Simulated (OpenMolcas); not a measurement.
**Co2+: moving the ligands**

Co2+ with 4 ligands (hydrogen cyanide (N-bound)) in tetrahedral coordination (Td) at 1.96 Å. Ligand basis ANO-RCC-VDZP.
```
Co    0.0000    0.0000    0.0000
N     1.1316    1.1316    1.1316
C     1.7956    1.7956    1.7956
H     2.4133    2.4133    2.4133
N     1.1316   -1.1316   -1.1316
C     1.7956   -1.7956   -1.7956
H     2.4133   -2.4133   -2.4133
N    -1.1316    1.1316   -1.1316
C    -1.7956    1.7956   -1.7956
H    -2.4133    2.4133   -2.4133
N    -1.1316   -1.1316    1.1316
C    -1.7956   -1.7956    1.7956
H    -2.4133   -2.4133    2.4133
```

```
Program             : OpenMolcas 26.06
Method              : CASSCF
Basis               : ANO-RCC-VDZP [5s4p2d1f]
Scalar Hamiltonian  : DKH2, point nucleus
Active space        : 7 electrons in 5 orbitals (3d)
State averaging     : 2S+1 = 4 even, 10 roots; 2S+1 = 2 even, 40 roots
Spin-orbit coupling : RASSI with atomic mean-field integrals over the reference wave functions
```

Runs around this geometry, states (labels of Td). Energies in cm-1 above the lowest state or level, χT in cm3 K/mol; 10Dq and B are least-squares fits to the states below 45000 cm-1, weighted by degeneracy, with a free offset, and given where the rms deviation is under 5 % of |10Dq| (or 100 cm-1) and under 700 cm-1; 10Dq is negative for this site.

```json
{"R (Å)": "1.85", "Ground state": "4A2", "First state of that spin": "4T2 6149", "10Dq": "-6093", "B (rms of fit)": "1141 (223)", "First gap with spin-orbit (degeneracies)": "5979 (4, 4)", "χT at 300 K": "2.361", "First state of another spin": "2E 20467"}
{"R (Å)": "1.96", "Ground state": "4A2", "First state of that spin": "4T2 4620", "10Dq": "-4524", "B (rms of fit)": "1174 (124)", "First gap with spin-orbit (degeneracies)": "4441 (4, 4)", "χT at 300 K": "2.539", "First state of another spin": "2E 20466"}
{"R (Å)": "2.03", "Ground state": "4A2", "First state of that spin": "4T2 3847", "10Dq": "-3745", "B (rms of fit)": "1188 (85)", "First gap with spin-orbit (degeneracies)": "3664 (4, 4)", "χT at 300 K": "2.678", "First state of another spin": "2E 20394"}
```

Taking |10Dq| as R^-n, n = -ln(3745 / 6093) / ln(2.03 / 1.85) = 5.2 between the shortest and longest distance. The point-charge formula for a cubic d site gives n = 5.

Without dynamic correlation the repulsion within the d shell is too large (B by tens of per cent), so at a given field states of lower spin stand too high. Ligand-to-metal charge-transfer states are missing. With no ligand orbital active B as a rule stays too high, so bands that hang on it stand too high and its fall with covalency is understated. No π* orbital is active, which lowers the field, and the bond length is a model value, so 10Dq can be off either way by tens of per cent, and charge-transfer states below the high d-d states are missing. No measured value stands beside these numbers; the geometry was imposed, not optimised, and the real ion may take another.

Cost: 3 timed runs behind this (inputs of 13 atoms) took 38 to 68 s of wall time each, on one thread of various Arm Neoverse and Intel Xeon processors. Launch command: `OMP_NUM_THREADS=1 MOLCAS_MEM=2457 MOLCAS_PROJECT=a pymolcas a.inp > a.log`. The hosts were shared with other jobs.
